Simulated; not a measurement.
A made-up structure of C2H3BN, doublet:

C1  (-0.113, -1.801, 1.200)
C2  (-0.269, -1.061, 0.479)
B3  (-0.407, -0.096, -0.387)
N4  (0.458, 0.789, -0.066)
H5  (-1.265, -0.106, -1.344)
H6  (1.196, 0.839, 0.727)
H7  (0.400, 1.437, -0.609)
(Å)

It is relaxed with PBE-D4/def2-SVP and then PBE0-D4/def2-TZVP. Atoms count as bonded within 1.22 times the sum of their covalent radii (H–H: 0.88 Å). The end point is not checked to be a true minimum.

Task: Does its bonding change? (A judgement: the text doesn't fix the answer.)

Result: By the calculation: No: no bond forms or breaks.

Where it ends: The first stage lowers the energy by 5.98 eV in 8 steps. It ends as C₂H₃BN ([C][C][BH][NH2]):
```csv
atom,x (Å),y (Å),z (Å)
C1,-0.2565,-2.2397,1.3619
C2,-0.3360,-1.3098,0.5873
B3,-0.3805,-0.1018,-0.3528
N4,0.4857,0.9625,-0.1631
H5,-1.1649,-0.0757,-1.2539
H6,1.1648,0.9919,0.5787
H7,0.4873,1.7726,-0.7581
```

Labels in which every atom is bracketed show which atoms are joined, not bond orders.

For scale, one of the runs: PBE0-D4/def2-TZVP relaxation, 142 basis functions, launched by `dft run in.yaml --threads 2 --pin off --events-out ev --progress --plain --max-ram 4352MiB`. Hardware: 2 CPU threads of an Arm Neoverse V1, shared host. Wall time about 110 s.
